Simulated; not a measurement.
These are PBE0-D3(BJ)/def2-TZVP in values and carry that method's errors. No frequencies were computed at this level; a stability line speaks of the orbitals, not of the geometry.

Input:
```yaml
crystal:
  periodic: [false, false, false]
  atoms:
    - { symbol: F, position_ang: [1.182125, -0.31671, -0.000004] }
    - { symbol: Si, position_ang: [-0.098045, 0.709411, -0.000001] }
    - { symbol: H, position_ang: [-1.084079, -0.392701, 0.000004] }
basis:
  gaussian: { orbitals: def2-tzvp }
hamiltonian:
  xc: pbe0
  dispersion: d3bj
relax:
  max_steps: 150
```

Output:

```
Functional definition: PBE0
468 factors; their error is unknown
mean field evaluation 1: about -10604.2572 eV, gradient 3.3e1 eV
mean field evaluation 2: about -10600.1878 eV, gradient 6.3e1 eV
mean field evaluation 4: about -10605.9062 eV, gradient 6.3e-1 eV
mean field evaluation 8: about -10605.9522 eV, gradient 1.1e-1 eV
mean field -10605.95220189 eV, -389.7615544469 hartree, gradient 5.9e-5 eV, S^2 0.000000; 0 other end points of the search recorded, 0 dependent functions left out
reference -10605.95222168 eV, -389.7615551742 hartree; 12, 12 occupied and 62, 62 virtual orbitals, 468 factors
relax step   1: F+E_penalty+E_count = -10605.97440941 eV  Δ(F+E_penalty+E_count) = +0.000e0 eV  max|allowed force component| = 1.191e0 eV/Å  Δτ_max = 0.0000 Å  (24 SCF iters, accepted)
these checks for a lower state are left out or cut short: starts, cluster_reference, orbital_swaps, neighbouring_geometries, increment
468 factors; their error is unknown
mean field evaluation 16: about -10605.9366 eV, gradient 1.8e0 eV
mean field -10605.98871274 eV, -389.7628961959 hartree, gradient 2.5e-5 eV, S^2 0.000000; 0 other end points of the search recorded, 0 dependent functions left out
reference -10605.98873260 eV, -389.7628969258 hartree; 12, 12 occupied and 62, 62 virtual orbitals, 468 factors
relax step   2: F+E_penalty+E_count = -10606.01090496 eV  Δ(F+E_penalty+E_count) = -3.650e-2 eV  max|allowed force component| = 6.648e-1 eV/Å  Δτ_max = 0.0481 Å  (27 SCF iters, accepted)
these checks for a lower state are left out or cut short: starts, cluster_reference, orbital_swaps, neighbouring_geometries, increment
468 factors; their error is unknown
mean field -10605.99798771 eV, -389.7632370447 hartree, gradient 2.2e-5 eV, S^2 0.000000; 0 other end points of the search recorded, 0 dependent functions left out
reference -10605.99800763 eV, -389.7632377768 hartree; 12, 12 occupied and 62, 62 virtual orbitals, 468 factors
relax step   3: F+E_penalty+E_count = -10606.02020054 eV  Δ(F+E_penalty+E_count) = -9.296e-3 eV  max|allowed force component| = 7.627e-2 eV/Å  Δτ_max = 0.0155 Å  (27 SCF iters, accepted)
these checks for a lower state are left out or cut short: starts, cluster_reference, orbital_swaps, neighbouring_geometries, increment
468 factors; their error is unknown
mean field evaluation 32: about -10605.9538 eV, gradient 2.0e-1 eV
mean field -10605.99811646 eV, -389.7632417763 hartree, gradient 2.0e-5 eV, S^2 0.000000; 0 other end points of the search recorded, 0 dependent functions left out
reference -10605.99813639 eV, -389.7632425085 hartree; 12, 12 occupied and 62, 62 virtual orbitals, 468 factors
relax step   4: F+E_penalty+E_count = -10606.02032748 eV  Δ(F+E_penalty+E_count) = -1.269e-4 eV  max|allowed force component| = 3.764e-3 eV/Å  Δτ_max = 0.0024 Å  (28 SCF iters, accepted)
468 factors; their error is unknown
mean field -10605.99811646 eV, -389.7632417763 hartree, gradient 2.0e-5 eV, S^2 0.000000; 1 other end points of the search recorded, 0 dependent functions left out
reference -10605.99813639 eV, -389.7632425085 hartree; 12, 12 occupied and 62, 62 virtual orbitals, 468 factors
Total energy: -10606.02034740 eV, -389.7640587481 hartree
Atom 0 at     1.205952    -0.294529    -0.000004 Å, force    -0.002307    -0.001474     0.000000 eV/Å
Atom 1 at    -0.064478     0.698140    -0.000001 Å, force    -0.001458     0.001488     0.000000 eV/Å
Atom 2 at    -1.141472    -0.403611     0.000004 Å, force     0.003764    -0.000014    -0.000000 eV/Å
Dipole moment:    -0.178056     0.090817     0.000000 e Å
```

Cost: roughly 3 core-seconds.
